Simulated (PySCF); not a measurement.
A GIAO shielding run with PySCF (density fitting, non-relativistic, gas phase) on SMILES C/N=C\[C@H](C)C(=O)C[SiH3], C6H13NOSi:

```
$ OMP_NUM_THREADS=1 python probes_run.py task.json out

{"job": {"kind": "nmr", "xc": "PBE0", "basis": "pcSseg-1"}, "charge": 0, "multiplicity": 1}
C      1.899530     1.098248     1.579649
N      1.590474     1.473436     0.236504
C      1.021073     0.748611    -0.610263
C      0.508943    -0.672187    -0.511459
C      1.341271    -1.551471    -1.450618
C     -0.941977    -0.637355    -0.975236
O     -1.223811    -0.467584    -2.139304
C     -1.970591    -0.736006     0.093155
Si    -2.367818     1.024940     0.744875
H      1.614920     0.081491     1.871400
H      1.408121     1.812590     2.242737
H      2.976356     1.218524     1.709761
H      0.876980     1.189900    -1.592560
H      0.573111    -1.045403     0.512570
H      1.035126    -2.592084    -1.359601
H      1.186938    -1.233299    -2.478887
H      2.399554    -1.473442    -1.210104
H     -1.641465    -1.371036     0.912806
H     -2.885688    -1.147702    -0.331605
H     -1.199975     1.543024     1.456032
H     -2.725538     1.881560    -0.379352
H     -3.485945     0.874634     1.678653
```

Hardware: 1 thread of an Intel Xeon 6975P-C, shared host. The job also computes population analyses, field gradients.

Question: How large is the calculation?

Answer: 78 electrons, 225 basis functions and 1182 auxiliary functions.

Question: How long does it take, and how much memory does it need?

Answer: 41 s of wall time, with 15 SCF cycles and 5 response iterations; peak memory 1.1 GiB. Times on a shared host scatter by some tens of per cent.
